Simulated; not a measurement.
A set of 12 reactions (ligand exchange), with CCSD(T)/CBS values in kJ/mol:

| reaction | ΔE |
| --- | --- |
| `N[SiH2]BF` + `N[CH2][SnH3]` → `FBN[CH2][SnH3]` + `N[SiH3]` | -176.6 |
| `C[O][Ti]([F])([Cl])[SeH]` + H₂S → `C[O][Ti]([F])([SH])[Cl]` + H₂Se | 10.4 |
| `C[O][Sn]([Cl])([Cl])[SeH]` + H₂Se → `[SeH][SeH]` + `C[O][SnH]([Cl])[Cl]` | 84.0 |
| `[OH][Ti]([OH])([OH])[OH]` + NH₃ → `[NH2][Ti]([OH])([OH])[OH]` + H₂O | 52.1 |
| `C[O][GaH][OH]` + `[NH2][InH2]` → `[OH][GaH][NH][InH2]` + CH₃OH | -0.5 |
| `NBF` + `C[Si](C)(C)O` → `C[Si](C)(C)OBF` + NH₃ | -26.1 |
| `O=CBO[SiH3]` + CH₃OH → `COBC=O` + `O[SiH3]` | -6.6 |
| `[GeH3][SiH2][GeH2][SiH2][GeH2][GeH3]` + `OC(O)F` → `OC(F)[O][GeH3]` + `[SiH3][GeH2][SiH2][GeH2][GeH3]` | -4.8 |
| `[NH2][Y]([NH2])[NH2]` + CH₃OH → `C[O][Y]([NH2])[NH2]` + NH₃ | -83.6 |
| `O[SiH](O)C[SiH](O)Cl` + `[SH][GeH2][Cl]` → `O[SiH](Cl)[S][GeH2][Cl]` + `C[SiH](O)O` | -34.3 |
| `F[CH2][InH2]` + CH₃OH → `C[O][InH2]` + `CF` | -80.9 |
| `[OH][In]([F])[Br]` + H–F → `[F][In]([F])[Br]` + H₂O | -19.5 |

Program: an electronic-structure code. Geometries: PBE0-D4/def2-TZVP. ΔE: electronic, gas phase. CBS: MP2 limit from def2 TZ/QZ plus the TZ coupled-cluster correction, frozen cores. This one scheme is used for every species. DFT in def2-TZVPP. B3LYP here is the variant with VWN-RPA as its local correlation; programs differ in this. Elements past krypton have def2 core potentials. For Br, Ga, Ge, In, Se, Sn, Ti, Y outer-core shells are correlated without core-valence functions, which leaves a few kJ/mol of doubt a bond. Scalar relativity is left out up to krypton. Each species was taken in one conformer, which may not be the lowest.

Task: Give the mean, mean absolute and largest difference (level minus CCSD(T)/CBS, kJ/mol) for: PBE-D4, PBE0-D4, B3LYP-D4, ωB97M-V, B2PLYP, PBE, B3LYP, MP2/def2-TZVPP, SCS-MP2/def2-TZVPP, CCSD(T)/def2-TZVPP, MP2/def2-QZVPP, SCS-MP2/def2-QZVPP, MP2/CBS(def2), CCSD/CBS(def2). (Best estimate.)

Result: The calculation gave: 
```csv
level,mean,mean absolute,largest
PBE-D4,2.4,5.9,12.0
PBE0-D4,2.3,5.0,11.5
B3LYP-D4,-0.5,4.0,9.6
ωB97M-V,0.4,4.9,-9.5
B2PLYP,-1.2,4.7,-10.8
PBE,2.0,7.0,-15.4
B3LYP,-1.2,6.6,-15.2
MP2/def2-TZVPP,-0.1,3.0,-8.7
SCS-MP2/def2-TZVPP,-1.3,3.3,-12.9
CCSD(T)/def2-TZVPP,0.5,2.3,4.4
MP2/def2-QZVPP,-0.6,3.0,-8.0
SCS-MP2/def2-QZVPP,-1.9,3.0,-12.4
MP2/CBS(def2),-0.6,3.1,-7.5
CCSD/CBS(def2),-0.2,1.0,-2.3
```

The largest T1 diagnostic in the set is 0.024, for `C[O][Ti]([F])([SH])[Cl]` (customary mark 0.02).

CCSD(T)/CBS is a level of theory with its own doubt, and the functionals carry their triple-zeta basis error, so these figures describe this set and don't rank the functionals.

Wall-clock times of runs on species here (2 to 20 atoms): PBE-D4/def2-TZVPP single point (41 runs), 0.2 to 11 s each on 2 to 6 threads, plus one NVIDIA H100 GPU for 8 of the runs; B97M-V/def2-TZVPP single point (35 runs), 0.45 to 22 s each on 2 to 6 threads, plus one NVIDIA H100 GPU for 3 of the runs; MP2/def2-QZVPP single point (31 runs), 4.3 to 82 s each on 2 to 6 threads, plus one NVIDIA H100 GPU for 9 of the runs; PBE0-D4/def2-TZVP vibrational analysis (32 runs), 0.8 s to 7 min each on 2 to 4 threads, plus one NVIDIA H100 GPU for 2 of the runs. They ran on various AMD EPYC, Arm Neoverse and Intel Xeon processors (where recorded). Some hosts and some GPUs were shared, and the program was a development build.
